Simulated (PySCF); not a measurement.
Run record for `O=C(N(C)C)COC=O`: LDA/6-31G*, grid level 1, fitting basis def2-qzvpp-jkfit, TDA, 25 singlets.

Method: TDA LDA/6-31G*, vertical, gas phase, core orbitals frozen in the response (PySCF 2.14.0, density-fitted response routines). Geometry: GFN2-xTB. The input is one job of a driver script: a line of settings, then coordinates in Å.

Command:
```bash
OMP_NUM_THREADS=1 python probes_run.py task.json out
```

Input:
```
{"job": {"kind": "uv", "xc": "LDA", "basis": "6-31G*", "nstates": 25, "ntriplets": 0, "tda": true, "grid": 1, "scf": {"aux": "def2-qzvpp-jkfit"}}, "charge": 0, "multiplicity": 1}
C     -1.876618     0.043022    -1.410164
N     -1.043594     0.151734    -0.232134
C     -1.579781     0.908965     0.873546
C      0.210042    -0.343811    -0.271636
O      0.665546    -0.947161    -1.218638
C      1.055848    -0.108748     0.992414
O      2.382402    -0.546407     0.743822
C      3.078483     0.209669    -0.091089
O      2.744396     1.267842    -0.535072
H     -1.309824    -0.483041    -2.175332
H     -2.146357     1.034691    -1.777819
H     -2.784788    -0.518317    -1.182033
H     -1.175409     1.925279     0.898469
H     -1.367200     0.422016     1.825029
H     -2.660006     0.972073     0.756744
H      0.689831    -0.708747     1.827255
H      1.060006     0.955947     1.249894
H      4.048266    -0.275249    -0.284911
```

Problem. What does the run print?

Solution. 
```
final grid: 68808 points
cycle   1  E = -472.1947338973  dE =  1.443e+00  |g| = 1.250e+00  |ddm| = 4.224e+00
cycle   2  E = -470.0389067122  dE =  2.156e+00  |g| = 3.332e+00  |ddm| = 5.681e+00
cycle   3  E = -472.4202950362  dE = -2.381e+00  |g| = 6.432e-01  |ddm| = 5.054e+00
cycle   4  E = -472.5005799565  dE = -8.028e-02  |g| = 2.561e-01  |ddm| = 7.706e-01
cycle   5  E = -472.5114796475  dE = -1.090e-02  |g| = 9.317e-02  |ddm| = 2.232e-01
cycle   6  E = -472.5132827909  dE = -1.803e-03  |g| = 2.582e-02  |ddm| = 8.864e-02
cycle   7  E = -472.5133613803  dE = -7.859e-05  |g| = 1.769e-02  |ddm| = 2.978e-02
cycle   8  E = -472.5134224689  dE = -6.109e-05  |g| = 3.456e-03  |ddm| = 1.692e-02
cycle   9  E = -472.5134245995  dE = -2.131e-06  |g| = 1.504e-03  |ddm| = 4.038e-03
cycle  10  E = -472.5134250453  dE = -4.458e-07  |g| = 4.908e-04  |ddm| = 1.636e-03
cycle  11  E = -472.5134250861  dE = -4.074e-08  |g| = 2.407e-04  |ddm| = 6.159e-04
cycle  12  E = -472.5134250981  dE = -1.204e-08  |g| = 3.190e-05  |ddm| = 2.128e-04
cycle  13  E = -472.5134250982  dE = -8.163e-11  |g| = 2.783e-05  |ddm| = 5.471e-05
converged SCF energy = -472.5134250982

Static polarisability (au): isotropic 68.410, principal 55.586 62.437 87.206

Singlet excitations
state   eV       nm        f      main configurations
  1   5.0720    244.4   0.00064   H->L 0.86, H-1->L 0.11
  2   5.1810    239.3   0.02350   H-1->L 0.87, H->L 0.12
  3   5.7051    217.3   0.00462   H->L+1 0.53, H-1->L+1 0.46
  4   5.8947    210.3   0.00285   H-2->L 0.94
  5   6.0651    204.4   0.00696   H-2->L+1 0.93
  6   6.7741    183.0   0.05630   H->L+2 0.66, H-1->L+1 0.14, H->L+1 0.10
  7   6.8762    180.3   0.01304   H-1->L+2 0.88, H->L+2 0.11
  8   6.9910    177.3   0.10996   H->L+2 0.21, H-1->L+1 0.19, H->L+3 0.17
  9   7.1329    173.8   0.02759   H-3->L+1 0.79
 10   7.3876    167.8   0.00198   H-2->L+2 0.99
 11   7.4879    165.6   0.01670   H-1->L+3 0.96
 12   7.6383    162.3   0.03953   H->L+3 0.62, H-1->L+4 0.12
 13   7.7300    160.4   0.00137   H->L+4 0.97
 14   7.7912    159.1   0.00691   H-4->L 0.37, H-3->L 0.26, H-2->L+3 0.21
 15   7.8161    158.6   0.02780   H-1->L+4 0.75
 16   7.9755    155.5   0.00678   H-2->L+3 0.46, H-4->L 0.45
 17   8.2546    150.2   0.01221   H-2->L+4 0.75
 18   8.2707    149.9   0.00658   H->L+5 0.93
 19   8.3096    149.2   0.00882   H-4->L+1 0.51, H-1->L+5 0.28
 20   8.3774    148.0   0.00914   H-1->L+5 0.53, H-4->L+1 0.11, H-3->L+2 0.11
 21   8.4542    146.7   0.15803   H-2->L+4 0.17, H-3->L+2 0.16, H-2->L+3 0.14
 22   8.4763    146.3   0.00299   H-5->L 0.63, H-3->L+2 0.24
 23   8.5052    145.8   0.01771   H-3->L+2 0.46, H-5->L 0.22, H-6->L 0.12
 24   8.6979    142.5   0.02892   H-6->L 0.49, H-7->L 0.24
 25   8.7501    141.7   0.05315   H->L+6 0.53, H-1->L+6 0.39
```

H and L stand for HOMO and LUMO; the number after each pair is its weight.

Problem. Give the mean polarisability as a volume in Å³, and the ratio of the largest to the smallest principal value.

Solution. 68.410 au × 0.148185 = 10.14 Å³; 87.206/55.586 = 1.57.

Problem. Give S1 in cm⁻¹ and kJ/mol.

Solution. 5.0720 eV × 8065.54 = 40908 cm⁻¹; × 96.485 = 489.4 kJ/mol.

In short: SCF converged in 13 cycles with 144 basis and 845 fitting functions; HOMO -5.68 eV, LUMO -0.63 eV; lowest singlet 5.07 eV; mean polarisability 68.4 au.

All basis functions are spherical, in the Pople sets too.

Problem. Estimate the wall time. Hardware: one thread, Intel Xeon Platinum 8488C (x86_64), no GPU, shared host with 192 logical CPUs at a one-minute load of 145. And the peak memory of the process?

Solution. About 21 s, with 0.48 GiB resident at the peak, the Python interpreter and its libraries included.

Conformer computed: `[CH3:1][N:2]([CH3:3])[C:4](=[O:5])[CH2:6][O:7][CH:8]=[O:9]`: C1–N2–C4–O5 -4°, N2–C4–C6–O7 -173°, C4–C6–O7–C8 71°, C6–O7–C8–O9 8°.

One conformer stands for the species.
